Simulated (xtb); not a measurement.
C5H15OSi2, charge +1, singlet, from a rough starting geometry (a state made from the parent by changing its charge); GFN2-xTB (xtb 6.7.1).

The xtb input:
```
$ xtb mol.xyz --gfn 2 --chrg 1 --opt vtight --json

# file mol.xyz
23

C      2.56375942     1.91284644    -0.01983558
Si     1.81002379     0.19423765     0.12069317
C      2.86920786    -1.33116245     0.43790116
O      0.26100331     0.04991088     0.04687229
Si    -1.46055301    -0.10637744    -0.06987812
C     -1.87551505     0.62102137    -1.77836122
C     -1.66532529    -1.99011338     0.01100647
C     -2.17274921     0.83526940     1.35836511
H      1.85561887     2.59979218    -0.55599425
H      3.45326709     1.88444381    -0.62714229
H      2.73544056     2.37878113     0.93572593
H      3.62207837    -1.42054157    -0.29148426
H      2.24609307    -2.24407758     0.39026399
H      3.30396039    -1.34756489     1.40927903
H     -1.18146496     0.14912698    -2.56690491
H     -1.69594098     1.69055354    -1.80037372
H     -2.82312401     0.49391297    -2.15508709
H     -1.31711822    -2.38441576     0.95808628
H     -2.70806913    -2.26898042    -0.18462249
H     -1.07114685    -2.55984676    -0.82206496
H     -3.18014031     1.03197392     1.30704799
H     -2.02067917     0.25596782     2.30923836
H     -1.62207823     1.75752227     1.53756112
```

### Question
What does xtb print? Leave out banner, timings and long lists.

### Answer

```
   ID    Z sym.   atoms
    1    6 C      1, 3, 6-8
    2   14 Si     2, 5
    3    8 O      4
    4    1 H      9-23

           -------------------------------------------------
          |                Calculation Setup                |
           -------------------------------------------------

           -------------------------------------------------
          |                 G F N 2 - x T B                 |
           -------------------------------------------------

          ...................................................
          :                      SETUP                      :
          :.................................................:
          :  # basis functions                  59          :
          :  # atomic orbitals                  57          :
          :  # shells                           33          :
          :  # electrons                        48          :
          :  max. iterations                   250          :
          :  Hamiltonian                  GFN2-xTB          :
          :  restarted?                      false          :
          :  GBSA solvation                  false          :
          :  PC potential                    false          :
          :  electronic temp.          300.0000000     K    :
          :  accuracy                    1.0000000          :
          :  -> integral cutoff          0.2500000E+02      :
          :  -> integral neglect         0.1000000E-07      :
          :  -> SCF convergence          0.1000000E-05 Eh   :
          :  -> wf. convergence          0.1000000E-03 e    :
          :  Broyden damping             0.4000000          :
          :  net charge                          1          :
          :  unpaired electrons                  0          :
          ...................................................

 iter      E             dE          RMSdq      gap      omega  full diag
   1    -25.7090992 -0.257091E+02  0.538E+00    5.16       0.0  T
   2    -25.8675711 -0.158472E+00  0.581E+00    3.02       1.0  T
   3    -25.8879637 -0.203925E-01  0.466E+00    3.10       1.0  T
   4    -25.8685212  0.194425E-01  0.202E+00    2.42       1.0  T
   5    -25.8957639 -0.272427E-01  0.754E-01    2.97       1.0  T
   6    -25.8953203  0.443603E-03  0.274E-01    2.88       1.0  T
   7    -25.8957408 -0.420499E-03  0.103E-01    3.06       1.0  T
   8    -25.8958347 -0.939350E-04  0.635E-02    3.03       1.0  T
[...]
 * total energy  :   -25.5526978 Eh     change       -0.2976760E-06 Eh
 * total energy  :   -25.5526981 Eh     change       -0.3671951E-06 Eh
 * total energy  :   -25.5526985 Eh     change       -0.3754830E-06 Eh
 * total energy  :   -25.5526987 Eh     change       -0.2149820E-06 Eh
 * total energy  :   -25.5526989 Eh     change       -0.1752710E-06 Eh
 * total energy  :   -25.5526991 Eh     change       -0.2078257E-06 Eh
 * total energy  :   -25.5526993 Eh     change       -0.2496149E-06 Eh
 * total energy  :   -25.5526996 Eh     change       -0.2462513E-06 Eh
 * total energy  :   -25.5526999 Eh     change       -0.2991328E-06 Eh
 * total energy  :   -25.5527001 Eh     change       -0.2249478E-06 Eh
 * total energy  :   -25.5527003 Eh     change       -0.1631094E-06 Eh
 * total energy  :   -25.5527004 Eh     change       -0.8473885E-07 Eh
   *** GEOMETRY OPTIMIZATION CONVERGED AFTER 59 ITERATIONS ***
         :: total energy             -25.552700363458 Eh    ::
[...]
                             9 H    0.948
     2  14 Si   3.799 --     4 O    1.579     1 C    0.985     3 C    0.985
     3   6 C    3.983 --     2 Si   0.985    14 H    0.958    12 H    0.956
                            13 H    0.948
     4   8 O    2.444 --     2 Si   1.579     5 Si   0.672
     5  14 Si   3.646 --     7 C    0.928     6 C    0.925     8 C    0.924
                             4 O    0.672
     6   6 C    3.986 --    17 H    0.982    15 H    0.974    16 H    0.974
                             5 Si   0.925
     7   6 C    3.985 --    19 H    0.982    18 H    0.973    20 H    0.973
                             5 Si   0.928
     8   6 C    3.986 --    21 H    0.982    22 H    0.974    23 H    0.973
                             5 Si   0.924
     9   1 H    0.987 --     1 C    0.948
    10   1 H    0.988 --     1 C    0.960
    11   1 H    0.989 --     1 C    0.954
    12   1 H    0.989 --     3 C    0.956
    13   1 H    0.987 --     3 C    0.948
    14   1 H    0.989 --     3 C    0.958
    15   1 H    0.996 --     6 C    0.974
    16   1 H    0.995 --     6 C    0.974
    17   1 H    0.995 --     6 C    0.982
    18   1 H    0.995 --     7 C    0.973
    19   1 H    0.995 --     7 C    0.982
    20   1 H    0.995 --     7 C    0.973
    21   1 H    0.995 --     8 C    0.982
    22   1 H    0.996 --     8 C    0.974
    23   1 H    0.995 --     8 C    0.973
 ---------------------------------------------------------------------------

Topologies differ in total number of bonds
Writing topology from bond orders to xtbtopo.mol

molecular dipole:
                 x           y           z       tot (Debye)
 q only:        1.758       0.204       0.149
   full:        2.055       0.236       0.175       5.277
molecular quadrupole (traceless):
                xx          xy          yy          xz          yz          zz
 q only:       16.017       2.405      -4.627       2.471      -0.577     -11.390
  q+dip:       16.133       2.389      -4.166       2.560      -0.659     -11.967
   full:       16.948       2.666      -6.635       2.416      -0.127     -10.313

optimized geometry written to: xtbopt.xyz

           -------------------------------------------------
          | TOTAL ENERGY              -25.552700363458 Eh   |
          | GRADIENT NORM               0.000070785914 Eh/α |
          | HOMO-LUMO GAP               3.252172340759 eV   |
           -------------------------------------------------
```
